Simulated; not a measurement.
Results of a calculation; reference values are marked as such.
All-electron atom: Rg6+ in [Hg] 5f14 6p5 6d6 (not the ground configuration). Code: a radial shooting solver on a logarithmic mesh with Libxc functionals. Model: scalar-relativistic Kohn-Sham, PBEsol, spin-polarised, spherical densities, finite nucleus; open shells are filled with parallel spins first (spin-orbit coupling, left out, can overturn this in heavy ions); Fermi nuclear charge, rms radius 6.05 fm (estimated from 0.836 A^(1/3) + 0.57 fm).

Radial electron density D(r) = 4 pi r^2 rho(r):

```
   r/bohr * D(r) (the largest magnitude, 232, reaches the edge; | marks zero)
0.0006069 |        *
0.0007009 |          *
 0.000816 |           *
0.0009424 |             *
 0.001088 |                *
 0.001267 |                  *
 0.001463 |                     *
 0.001703 |                        *
 0.001967 |                          *
 0.002272 |                             *
 0.002645 |                                *
 0.003055 |                                   *
 0.003556 |                                     *
 0.004107 |                                       *
 0.004743 |                                        *
 0.005521 |                                        *
 0.006377 |                                        *
 0.007423 |                                       *
 0.008573 |                                     *
 0.009901 |                                   *
  0.01153 |                                  *
  0.01331 |                                  *
   0.0155 |                                    *
   0.0179 |                                       *
  0.02067 |                                            *
  0.02406 |                                                 *
  0.02779 |                                                     *
  0.03235 |                                                      *
  0.03736 |                                                    *
  0.04315 |                                                *
  0.05023 |                                            *
  0.05801 |                                           *
    0.067 |                                             *
  0.07799 |                                                   *
  0.09007 |                                                      *
   0.1049 |                                                   *
   0.1211 |                                            *
   0.1399 |                                      *
   0.1628 |                                    *
    0.188 |                                       *
   0.2189 |                                          *
   0.2528 |                                      *
    0.292 |                             *
   0.3399 |                    *
   0.3925 |                *
    0.457 |                *
   0.5278 |                *
   0.6095 |              *
   0.7096 |           *
   0.8195 |        *
    0.954 |     *
    1.102 |    *
    1.272 |   *
    1.481 | *
    1.711 |*
    1.991 |*
      2.3 *
    2.656 *
    3.092 *
    3.571 *
    4.157 *
    4.801 *
```

D(r) has 5 maxima, at r = 0.00539, 0.0316, 0.0915, 0.215, 0.499 bohr, and minima at 0.0124, 0.0562, 0.156, 0.412 bohr, inside which lie 1.77, 10.54, 30.25, 62.75 electrons.

Cost: the calculation behind this needed 0.35 s (wall time) on one thread (processor not recorded).
